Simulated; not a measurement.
Input:

Input:
```yaml
crystal:
  periodic: [false, false, false]
  atoms:
    - {symbol: C, position_ang: [-2.26527395, 0.09155387, 0.14621150]}
    - {symbol: C, position_ang: [-1.20012732, -0.44631619, -0.82098213]}
    - {symbol: C, position_ang: [-0.05768726, 0.48772330, -1.00898531]}
    - {symbol: C, position_ang: [1.34094812, 0.10670598, -0.70215563]}
    - {symbol: C, position_ang: [1.66492936, -0.12390581, 0.76584856]}
    - {symbol: O, position_ang: [0.88322831, -0.05755510, 1.67563148]}
    - {symbol: H, position_ang: [-1.83314336, 0.25154399, 1.13346028]}
    - {symbol: H, position_ang: [-3.09704851, -0.61007991, 0.23658830]}
    - {symbol: H, position_ang: [-2.66589555, 1.04312807, -0.20983385]}
    - {symbol: H, position_ang: [-0.83480515, -1.41115927, -0.45897218]}
    - {symbol: H, position_ang: [-1.68068302, -0.64524406, -1.78994711]}
    - {symbol: H, position_ang: [-0.26979298, 1.51383168, -1.28387099]}
    - {symbol: H, position_ang: [1.62629174, -0.83637248, -1.19824822]}
    - {symbol: H, position_ang: [2.06284369, 0.84632450, -1.06662084]}
    - {symbol: H, position_ang: [2.72967315, -0.38609880, 0.95277063]}
basis:
  gaussian:
    orbitals: cc-pVTZ
hamiltonian:
  xc: pbe
magnetization: {spin_polarized: true, initial_magnetization: 1}
correlation: {method: rpa, electrons: outside_noble_gas}
```

Which total energy does the run end on?

-271.16307 Eh (RPA@PBE/cc-pVTZ). The basis has 306 functions.

It need not be the lowest isomer of its formula.
